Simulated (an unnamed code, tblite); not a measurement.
Species of one formula, C$_{4}$H$_{16}$F$_{2}$FeN$_{4}$⁺ (sextet), each relaxed with PBE-D4/def2-SVP in the unnamed code.

The xTB rows come from tblite. HSE06 is defined as in plane-wave codes, on full-range PBE exchange. Correlated methods freeze 15 core orbitals; core or outer-core shells of Fe are correlated, in sets that lack core-valence functions. Single mean-field runs in def2-TZVP are fitted with def2-universal-jkfit.

Other spin states weren't relaxed.

A: trans-[FeF2(en)2]+ (C₄H₁₆F₂FeN₄⁺)

```xyz
27

C     2.534   -1.594    0.530
C     1.774   -2.323   -0.574
C    -2.690    1.278   -0.018
C    -1.755    2.483   -0.026
F     0.570    0.729   -1.608
F    -0.303   -0.424    1.779
Fe    0.092    0.105    0.059
N     2.258   -0.144    0.445
N     0.325   -2.053   -0.439
N    -2.018    0.124   -0.654
N    -0.505    2.142    0.687
H     2.704    0.278   -0.384
H     2.608    0.346    1.279
H     3.619   -1.825    0.456
H     2.185   -1.939    1.525
H     2.091   -1.945   -1.568
H     2.007   -3.409   -0.540
H    -0.059   -2.512    0.401
H    -0.187   -2.410   -1.256
H    -1.902    0.277   -1.668
H    -2.570   -0.734   -0.525
H    -3.648    1.539   -0.517
H    -2.928    0.988    1.027
H    -1.480    2.745   -1.069
H    -2.270    3.363    0.416
H    -0.662    2.049    1.702
H     0.210    2.867    0.541
```

B: cis-[FeF2(en)2]+ (C₄H₁₆F₂FeN₄⁺)

Cartesian coordinates in Å:
```
C 1.922 0.889 -1.927
C 2.441 1.699 -0.743
C -2.463 -1.667 0.752
C -1.365 -1.745 1.809
F -0.962 1.463 -1.378
F -0.745 1.179 1.736
Fe -0.333 0.514 0.069
N 1.178 -0.289 -1.411
N 1.303 2.042 0.125
N -2.401 -0.344 0.111
N -0.061 -1.442 1.167
H 1.839 -1.004 -1.073
H 0.644 -0.725 -2.176
H 2.756 0.599 -2.599
H 1.197 1.492 -2.508
H 3.160 1.094 -0.150
H 2.995 2.591 -1.105
H 0.753 2.819 -0.272
H 1.577 2.315 1.077
H -2.815 0.382 0.714
H -2.883 -0.301 -0.796
H -3.451 -1.881 1.212
H -2.298 -2.439 -0.029
H -1.528 -0.966 2.580
H -1.371 -2.738 2.306
H 0.258 -2.254 0.617
H 0.655 -1.284 1.892
```

Question: Estimate their order by electronic energy at RPA@PBE/def2-TZVP, counted from the lowest.

Answer: A (0.0) < B (7.2), in kcal/mol.

Question: Do the other levels pick the same lowest one?

Answer: Not GFN1-xTB, GFN2-xTB. Energies above each level's lowest (kcal/mol):

```
              level     A     B
           GFN1-xTB   0.7   0.0
           GFN2-xTB  14.9   0.0
          HF/STO-3G   0.0  16.4
       HF/def2-TZVP   0.0  11.4
    PBE-D4/def2-SVP   0.0   4.1
   PBE-D4/def2-TZVP   0.0   5.2
r2SCAN-D4/def2-TZVP   0.0   6.4
   PBE0-D4/def2-SVP   0.0   6.2
  PBE0-D4/def2-TZVP   0.0   7.3
 HSE06-D4/def2-TZVP   0.0   7.3
  RPA@PBE/def2-TZVP   0.0   7.2
      MP2/def2-TZVP   0.0   9.4
```
Point groups (tolerance 0.1 Å): A C2, B C2. A and B have the same bonds, so they are conformers or stereoisomers.

Run times (inputs of 27 atoms), on AMD EPYC 7R13, plus one NVIDIA H100 GPU: PBE-D4/def2-SVP single point in the unnamed code (2 runs), 6 to 8 s each on one NVIDIA H100 GPU, with 2 threads; r2SCAN-D4/def2-TZVP single point in the unnamed code (2 runs), 8 s each on one NVIDIA H100 GPU, with 2 threads; PBE0-D4/def2-SVP single point in the unnamed code (2 runs), 7 to 10 s each on one NVIDIA H100 GPU, with 2 threads; PBE0-D4/def2-TZVP single point in the unnamed code (2 runs), 8.5 to 9 s each on one NVIDIA H100 GPU, with 2 threads; PBE-D4/def2-TZVP single point in the unnamed code (2 runs), 8 to 11 s each on one NVIDIA H100 GPU, with 2 threads. Each time covers all that its run computed. The hosts and some GPUs were shared with other jobs. The unnamed code was a development build.
